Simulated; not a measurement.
The numbers below are computed, except where a source is named.
Ionisation ladder of americium, from Am27+ to Am33+. Each ion is in the ground configuration listed by NIST, and IE = E(next ion) - E(this ion). Level of theory: scalar-relativistic Kohn-Sham, PBE, spin-unpolarised, spherical densities, finite nucleus; Fermi nuclear charge, rms radius 5.9048 fm (a radial shooting solver on a logarithmic mesh with Libxc functionals).

species           configuration  IE, Delta-SCF (eV)  -e(HOMO) (eV)  HOMO  <r> HOMO (bohr)  IE, NIST (eV)    kind  error (eV)
Am27+                 [Xe] 4f14              878.75         861.94    5p            0.648            870  theory        +8.7
Am28+    [Kr] 4d10 4f14 5s2 5p5              913.98         897.06    5p            0.644            900  theory       +14.0
Am29+    [Kr] 4d10 4f14 5s2 5p4              949.46         932.44    5p            0.639            940  theory        +9.5
Am30+    [Kr] 4d10 4f14 5s2 5p3              985.18         968.06    5p            0.635            980  theory        +5.2
Am31+    [Kr] 4d10 4f14 5s2 5p2              1021.1         1003.9    5p            0.631           1090  theory       -68.9
Am32+    [Kr] 4d10 4f14 5s2 5p1              1057.3         1040.0    5p            0.627           1130  theory       -72.7
Am33+        [Kr] 4d10 4f14 5s2              1238.8         1219.8    5s            0.575           1240  theory        -1.2

Reference values: NIST Atomic Spectra Database (exp. = measured, semi-emp. = semi-empirical, theory = theoretical value adopted there). The ionisation energy per charge of the ion left behind rises most, in proportion, at Am33+ ([Kr] 4d10 4f14 5s2), from 32.040 to 36.435 eV. Spin polarisation and multiplet splitting are left out, so open shells lie too high by an amount that depends on their filling. Spin-orbit splitting is averaged out at the scalar-relativistic level.

Beside tabulated values, note that spin-unpolarised runs miss the spin-polarisation part of the exchange energy of open shells, and scalar-relativistic runs lack spin-orbit coupling.

Cost: 8 timed runs behind this needed 0.11 to 2.8 s of wall time each (median 0.12 s), on one thread (processor not recorded).
